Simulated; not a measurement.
Task: The mean radii <r> (bohr) of the occupied orbitals of an atom or ion are listed with their occupations. Calculated with a radial shooting solver on a logarithmic mesh with Libxc functionals: non-relativistic Kohn-Sham, LB94 model potential, spin-polarised, spherical densities, point nucleus.

| orbital | occ. | <r> |
|---|---|---|
| 1s down | 1 | 0.01758 |
| 1s up | 1 | 0.01758 |
| 2s up | 1 | 0.07327 |
| 2s down | 1 | 0.07321 |
| 2p up | 3 | 0.06182 |
| 2p down | 3 | 0.06177 |
| 3s up | 1 | 0.1756 |
| 3s down | 1 | 0.1759 |
| 3p up | 3 | 0.1657 |
| 3p down | 3 | 0.1660 |
| 3d up | 4 | 0.1425 |

Name the element and its charge. Open shells, if any, are filled with parallel spins first.

Result: Z = 86, radon, charge +64: Rn64+ in [Ar] 3d4. The 1s radius gives Z: for a bare nucleus <r> = 1.5/Z, 0.01744 bohr for Z = 86, and screening makes it slightly larger (0.01758 here). The occupations add up to 22, and the charge is Z minus that.

The calculation behind this took 0.13 s of wall time on one thread (processor not recorded).
